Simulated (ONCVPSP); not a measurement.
Pseudopotential generation for ruthenium (Ru): ONCV, PBE, scalar-relativistic.

Ru (Z = 44), optimised norm-conserving Vanderbilt (ONCV), made with ONCVPSP 4.0.1 (PBE, scalar-relativistic). Core [Ar] 3d10, reference 4s2 4p6 4d7 5p1. Waves: 4s: rc 1.50 bohr, ncon 5, nbas 8, qcut 6.3 1/bohr, 2 projectors, debl 1.5 Ha; 4p+5p: rc 2.25 bohr, ncon 4, nbas 7, qcut 6.4 1/bohr, 2 projectors; 4d: rc 2.10 bohr, ncon 4, nbas 8, qcut 6.5 1/bohr, 3 projectors, debl 1.8 Ha. Local part: polynomial inside 1.50 bohr (lpopt 5, dvloc0 2 Ha). Core correction: polynomial model core, fcfact 0.2.

In the s channel the program set the typed energies aside and used -2.866, 0.250 Ha.

All-electron outer shells of the reference configuration (PBE, scalar-relativistic, ld1.x):

| shell | level (eV) | outermost node (bohr) | outermost maximum (bohr) |
| --- | --- | --- | --- |
| 3d | -274.68 | – | 0.30 |
| 4s | -77.99 | 0.48 | 0.92 |
| 4p | -48.05 | 0.49 | 0.98 |
| 4d | -6.76 | 0.48 | 1.21 |
| 5p | -1.72 | 1.41 | 3.77 |

**Question.** Does the generator finish with these settings?

**Answer.** Yes, a potential is produced and its reference levels are reproduced.

**Question.** Estimate the cutoffs (Ha) at which the residual kinetic energy of the hardest occupied pseudo-wave falls to 1 and 0.1 mHa per electron.

**Answer.** 56 Ha and 74 Ha.

**Question.** What does a ghost test show?

**Answer.** No bound ghost flagged; no localised positive-energy state flagged.

**Question.** Which valence shell sets the plane-wave cutoff?

**Answer.** 4s: 56 Ha for 1 mHa per electron, against 17 Ha for 4d.

Its largest configuration-test error is +2.2 meV (4s2 4p6 4d6 5p0). 1 of 4 tests not solved or not reliable.

Cost: the ONCVPSP run behind this took 5.6 s of wall time on one thread (processor not recorded).
